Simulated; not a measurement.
Ideal-gas functions of CH₄OSSi, SMILES `O[SiH]1CS1` at 600 K and 1 bar, from a frequency run at PBE0-D4/def2-TZVP.

Molar mass 92.2 g/mol, point group C1 (symmetry number 1), electronic degeneracy 1, moments of inertia 52.284, 151.065, 171.836 u Å². Harmonic wavenumbers (cm⁻¹, unscaled): 200, 258, 325, 519, 561, 637, 732, 767, 814, 898, 941, 969, 1027, 1422, 2300, 3120, 3201, 3908.

Use S(trans) = R[1.5 ln M + 2.5 ln T − 1.1517]; rotational temperatures θ = 24.2544 K / I; S(rot) = R[ln(√π/σ · √(T³/θAθBθC)) + 1.5]; for each mode x = 1.438777 ν̃/T, S = R[x/(eˣ − 1) − ln(1 − e⁻ˣ)] and H = RT x/(eˣ − 1); 1 cm⁻¹ = 0.0119627 kJ/mol; R = 8.31446 J/(mol·K).

Task: By hand: the entropy, in J/(mol·K).

Result: Translation 179.8. Rotation: θ = 0.4639, 0.1606, 0.1411 K, giving 115.9. Vibration, mode by mode: 14.50, 12.44, 10.59, 7.01, 6.45, 5.56, 4.63, 4.33, 3.96, 3.38, 3.11, 2.95, 2.65, 1.25, 0.22, 0.04, 0.03, 0.01, in all 83.1. Electronic 0.0. Sum 378.8 J/(mol·K).

Task: By hand: H − E and G − E in kJ/mol, counted from the electronic energy.

Result: Zero-point energy ½ × 22599 × 0.0119627 = 135.2; thermal vibration 28.8; translation, rotation and pV give 4 RT = 20.0. H − E = 184.0 kJ/mol, and G − E = 184.0 − 600 × 378.8/1000 = -43.3 kJ/mol.

Vibration gives 22 % of the entropy. The sum counts one conformer and one mirror image; others add a mixing term.

Wall times of runs on this molecule (8 atoms): PBE0-D4/def2-TZVP relaxation, 23 s; PBE0-D4/def2-TZVP vibrational analysis, 98 s. They ran on 2 threads of Arm Neoverse V2. The hosts were shared with other jobs. The program was a development build.
